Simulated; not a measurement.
The numbers below are computed, except where a source is named.
Code: a radial shooting solver on a logarithmic mesh with Libxc functionals. Model: non-relativistic Kohn-Sham, LB94 model potential, spin-polarised, spherical densities, point nucleus; open shells are filled with parallel spins first (spin-orbit coupling, left out, can overturn this in heavy ions). Response by self-consistent Sternheimer equations with the Hartree and adiabatic LDA kernel. For heavy and open-shell atoms this level of theory can miss by tens of per cent. Rank Th4+, Th3+, Th+, Th5+, Th, Th6+ (NIST ground configurations) by static dipole polarisability, largest first.

Answer. Th 172.8, Th+ 108.5, Th3+ 10.72, Th4+ 8.525, Th5+ 7.141, Th6+ 6.064 bohr^3.

Run times: 6 timed runs behind this took 1.6 to 2 s of wall time each (median 1.7 s), on one thread (processor not recorded).
